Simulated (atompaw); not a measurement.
What one change does to a pseudopotential (At (Z = 85), PAW (atompaw))

```json
{
 "Element": "astatine",
 "Generator": "atompaw 4.2.0.5",
 "Type": "PAW",
 "Functional": "PBE",
 "Relativity": "scalar-relativistic",
 "Frozen core": "[Xe] 4f14",
 "Valence charge": "17",
 "Reference configuration": "5d10 6s2 6p4.5 (charge +0.5)",
 "Partial waves": "6s (bound): rc 2.00 bohr; 6s channel at 2.1 Ry: rc 2.00 bohr; 6p (bound): rc 2.70 bohr; 6p channel at -0.4 Ry: rc 2.70 bohr; 5d (bound): rc 2.70 bohr; 5d channel at -0.9 Ry: rc 1.30 bohr",
 "Local potential": "bessel scheme, radius 1.85 bohr",
 "Core correction": "smooth core density matched at 1.70 bohr",
 "Augmentation charge": "besselshape compensation charge, radius 2.65 bohr; PAW radius 2.70 bohr; waves and projectors: custom rrkj vanderbiltortho"
}
```

All-electron outer shells of the reference configuration (PBE, scalar-relativistic, ld1.x):

| shell | level (eV) | outermost node (bohr) | outermost maximum (bohr) |
| --- | --- | --- | --- |
| 5s | -190.86 | 0.43 | 0.74 |
| 5p | -121.17 | 0.46 | 0.82 |
| 5d | -43.95 | 0.49 | 0.97 |
| 6s | -23.49 | 0.93 | 1.70 |
| 6p | -10.45 | 1.07 | 2.16 |

Change: augmentation besselshape compensation charge, radius 2.65 bohr; PAW radius 2.70 bohr; waves and projectors: custom polynom2 7 10 vanderbiltortho.

Cutoffs: the cutoffs (Ry, on a coarse ladder) from which the occupation-weighted sum of valence levels, in a spherical-Bessel basis at the reference potential, stays within 10 and 1 mRy of its value at 400 Ry; they do not see the model core or the augmentation charge, which bear on the density cutoff.

Task: What does the change do?

Result: The potential gets harder (15 Ry and 25 Ry → 30 Ry and 60 Ry); neither file shows a bound ghost.

| quantity | base | changed |
| --- | --- | --- |
| cutoff, loose | 15 Ry | 30 Ry |
| cutoff, tight | 25 Ry | 60 Ry |
| loose cutoff by channel (10 mRy a level) | s 6 Ry, p 6 Ry, d 12 Ry | s 10 Ry, p 10 Ry, d 10 Ry |
| bound ghosts | none | none |
| s: phases at 2.70 bohr within 0.05 rad from the reference energy up to (Ry; the scan ends near 5) | to the end of the scan | to the end of the scan |
| p: phases at 2.70 bohr within 0.05 rad from the reference energy up to (Ry; the scan ends near 5) | 2.8 | 3.1 |
| d: phases at 2.70 bohr within 0.05 rad from the reference energy up to (Ry; the scan ends near 5) | 0.7 | 0.4 |
| lowest overlap eigenvalue by channel | s 0.46, p 0.56, d 0.61 | s 0.14, p 0.90, d 1.00 |

 The cutoffs see the waves, projectors and local potential, not the compensation charge or the core.

Of two timed runs behind this, the shorter took 8.2 s of wall time and the longer 8.6 s, on one thread (processor not recorded).
